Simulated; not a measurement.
Al11+, configuration [He] (the NIST ground configuration). Method: scalar-relativistic Kohn-Sham, XLYP, spin-polarised, spherical densities, finite nucleus; Fermi nuclear charge, rms radius 3.061 fm; computed with a radial shooting solver on a logarithmic mesh with Libxc functionals.

Normalised radial functions P(r) = r R(r), r in bohr:

```
   r/bohr * 1s (the largest magnitude, 2.61, reaches the edge; | marks zero)
 0.003852 |      *
 0.004485 |       *
 0.005221 |         *
 0.006078 |          *
 0.007075 |            *
 0.008237 |             *
 0.009589 |                *
  0.01116 |                  *
    0.013 |                    *
  0.01513 |                       *
  0.01761 |                          *
  0.02067 |                              *
  0.02406 |                                 *
  0.02801 |                                     *
  0.03261 |                                        *
  0.03796 |                                            *
   0.0442 |                                               *
  0.05145 |                                                  *
   0.0599 |                                                    *
  0.06973 |                                                      *
  0.08118 |                                                      *
   0.0945 |                                                     *
     0.11 |                                                   *
   0.1281 |                                               *
   0.1491 |                                          *
   0.1736 |                                   *
   0.2021 |                             *
   0.2352 |                      *
   0.2739 |               *
   0.3188 |          *
   0.3712 |      *
   0.4321 |   *
```

1s: eigenvalue -2009.5 eV, 0 radial nodes, <r> = 0.119 bohr, 90 % of the charge inside 0.212 bohr.

Cost: the run behind this took 0.14 s of wall time on one thread (processor not recorded).
